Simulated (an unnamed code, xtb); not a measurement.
Molecule: NO$_{2}$, charge 0, multiplicity 2. SMILES: [O][N][O]

Atoms: N1, O2, O3. Bonds: N1-O2, N1-O3.

Optimised bond lengths (Å) and angles (degrees) at several levels: GFN-FF with xtb; GFN2-xTB with xtb; SVWN5/def2-TZVP with the unnamed code; PBE/def2-TZVP with the unnamed code; wB97X-V/def2-TZVP with the unnamed code.

```json
[
 {"coordinate": "N1-O2", "GFN-FF": "1.213", "GFN2-xTB": "1.181", "SVWN5/def2-TZVP": "1.190", "PBE/def2-TZVP": "1.204", "wB97X-V/def2-TZVP": "1.185"},
 {"coordinate": "O2-N1-O3", "GFN-FF": "114.9", "GFN2-xTB": "137.8", "SVWN5/def2-TZVP": "134.4", "PBE/def2-TZVP": "134.0", "wB97X-V/def2-TZVP": "134.4"}
]
```
